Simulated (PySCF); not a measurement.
## Computed structure and properties of Yb(CCH)3

System: Yb(CCH)3 (singlet in the valence; each metal's 4f electrons, 13 of them, lie in its core potential, out of spins and levels); start: template (D3h). Method: PySCF 2.14.0, RKS PBE, Yb lcecp-1-SVP with ECP59, C def2-SVP, H def2-SVP; non-relativistic Hamiltonian with scalar-relativistic core potentials where named; density fitting; no spin-orbit coupling.

Input of the relaxation:

```python
mol = gto.M(atom='''
Yb    -0.00000    -0.00000     0.00000
C      2.34127    -0.00000    -0.00000
C      3.56130    -0.00000    -0.00000
H      4.63127    -0.00000    -0.00000
C     -1.17063     2.02760     0.00000
C     -1.78065     3.08418     0.00000
H     -2.31563     4.01080     0.00000
C     -1.17064    -2.02760    -0.00000
C     -1.78065    -3.08417    -0.00000
H     -2.31564    -4.01080    -0.00000''',
    basis={'Yb': 'lcecp-1-SVP', 'C': 'def2-SVP', 'H': 'def2-SVP'},
    ecp={'Yb': 'lcecp-1-SVP'},
    charge=0, spin=0)
mf = dft.RKS(mol, xc='PBE')
mf.grids.atom_grid = (50, 194)  # f atoms: unpruned, at least (60, 302)
mf = mf.density_fit()  # fitting sets: Yb AutoAux, C def2-universal-JKFIT, H def2-universal-JKFIT
mf.conv_tol = 1e-08; mf.max_cycle = 55
mf.kernel(dm0)  # dm0: converged density of the start geometry
# quasi-Newton relaxation in Cartesian coordinates to a largest gradient under 0.00045 Eh/bohr, steps kept in the point group
```

Run from Python with OMP_NUM_THREADS=4; the lines above give its settings. Where DIIS fails, smearing, a level shift and second-order steps follow.
It took 29 s on 4 threads of Arm Neoverse V1, with other jobs on the host, from the converged density of the start.

Course of the relaxation:

```tsv
step	energy above end (eV)	largest force component within the symmetry (eV/Å)
0	0.1323	2.677
1	0.0536	1.633
2	0.0057	0.151
3	0.0006	0.103
4	0.0000	0.021
5	0.0000	0.001
```

Relaxed geometry (D3h):

```xyz
10

Yb    0.0000    0.0000    0.0000
C     2.2851    0.0000    0.0000
C     3.5268    0.0000    0.0000
H     4.6112    0.0000    0.0000
C    -1.1425    1.9789    0.0000
C    -1.7634    3.0543    0.0000
H    -2.3056    3.9934    0.0000
C    -1.1425   -1.9789    0.0000
C    -1.7634   -3.0543    0.0000
H    -2.3056   -3.9934    0.0000
```

| contact | Å |
| --- | --- |
| Yb1–C2 (CCH) | 2.285 |
| Yb1–C5 (CCH) | 2.285 |
| Yb1–C8 (CCH) | 2.285 |

On the finer grid (75, 302):

The HOMO is -6.45 eV and the LUMO is -2.85 eV. The dipole about the centre of mass is 0.00 D and the set of Mulliken populations of Yb1 outside the core potential is s 2.43, p 6.37, d 1.21, f 0.02. The D3(BJ) dispersion energy (not in the energies) is -0.205 eV.

```tsv
atom	Mulliken (e)	Löwdin (e)	spin (e)
Yb1	0.98	0.64	0.00
C2	-0.11	-0.23	0.00
C3	-0.24	-0.02	0.00
H4	0.02	0.04	0.00
C5	-0.11	-0.23	0.00
C6	-0.24	-0.02	0.00
H7	0.02	0.04	0.00
C8	-0.11	-0.23	0.00
C9	-0.24	-0.02	0.00
H10	0.02	0.04	0.00
```

The 4f levels lie in the core potential and are missing. Their spin isn't counted.

On the grid (50, 194), as all that follows. Harmonic modes: a minimum within the noise of the softest modes; lowest 14 cm⁻¹ (negative: unstable), highest 3367 cm⁻¹, zero-point energy 1.387 eV.

Taking off one CCH (charge -1, singlet; the rest: singlet) in vacuum, both parts rigid, costs 9.01 eV; the small basis without counterpoise inflates it. Most of it is the attraction of opposite charges; other ways to part are cheaper, and one spin state was tried for the rest.

Rigid scan of CCH along the line from its metal, all other atoms held (where the atom bridges, its other bond changes as well):

distance to C2 (Å), energy (eV) and a bar:
```
     1.99      0.756 #######
     2.09      0.295 ###
     2.19      0.065 #
     2.29      0.000 
     2.39      0.051 
     2.49      0.182 ##
     2.69      0.583 #####
     2.99      1.316 ############
     3.39      2.260 #####################
     3.89      3.210 ##############################
```

One start shape was tried, so this needn't be the lowest isomer.

An lcecp potential fixes the number of 4f electrons, so in runs with it no electron can move into or out of that shell.
